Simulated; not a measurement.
Coulomb parameter of the 4d shell of neutral niobium in the model configuration [Kr] 4d3.5 5s1.5, as a second difference U = [E(n + 0.5) + E(n - 0.5) - 2 E(n)] / (0.5)^2 with all orbitals relaxed. "Bare": the charge of the atom changes with n. "Screened": the 5s shell takes up the change at fixed total charge, which measures U(4d,4d) + U(5s,5s) - 2 U(4d,5s). Method: Dirac Kohn-Sham, PBE, spin-unpolarised, spherical densities, finite nucleus; open shells are shared between the two j in proportion to 2j + 1; Fermi nuclear charge, rms radius 4.324 fm; computed with a radial shooting solver on a logarithmic mesh with Libxc functionals. Estimate both.

Answer. U(bare) = 7.523 eV, U(screened by 5s) = 0.893 eV. The step up makes a negative ion, whose loosely bound charge lowers the bare value.

Time and hardware: 5 timed runs behind this needed 0.13 to 0.16 s of wall time each (median 0.15 s), on one thread (processor not recorded).
